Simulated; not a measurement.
`NC[SiH](O)Br`, relaxed with RKS PBE-D4/def2-SVP from a rough embedded geometry. The force threshold is 0.03 eV/Å; the program also tests the step.

Total charge 0; spin multiplicity 1.

Start:

```xyz
11

N    -1.267   -0.591    0.875
C    -0.976   -0.226   -0.451
Si    0.762    0.398   -0.659
O     1.925   -0.513   -0.010
Br    0.932    2.347    0.407
H    -1.195    0.200    1.575
H    -0.652   -1.312    1.247
H    -1.692    0.580   -0.790
H    -1.077   -1.088   -1.069
H     1.133    0.633   -2.097
H     2.107   -0.428    0.972
```

Task: How much energy does the relaxation release, and in how many steps? (Estimate.)

Result: Computed: 37.11 kJ/mol, in 17 steps, 1 of them rejected.

Task: Which bonds change most? (Estimate.)

Result: The calculation gave: Si3–O4 from 1.614 to 1.678 Å; N1–C2 from 1.406 to 1.467 Å; C2–H9 from 1.065 to 1.113 Å; Si3–Br5 from 2.228 to 2.267 Å.

Task: Give the relaxed structure. (Best estimate.)

Result: Computed: 
```xyz
11

N    -1.409   -0.551    0.929
C    -0.992   -0.258   -0.446
Si    0.765    0.434   -0.573
O     1.718   -0.701    0.213
Br    0.819    2.385    0.581
H    -1.362    0.312    1.490
H    -0.727   -1.189    1.361
H    -1.708    0.449   -0.918
H    -1.047   -1.187   -1.058
H     1.296    0.755   -1.946
H     2.646   -0.451    0.367
```
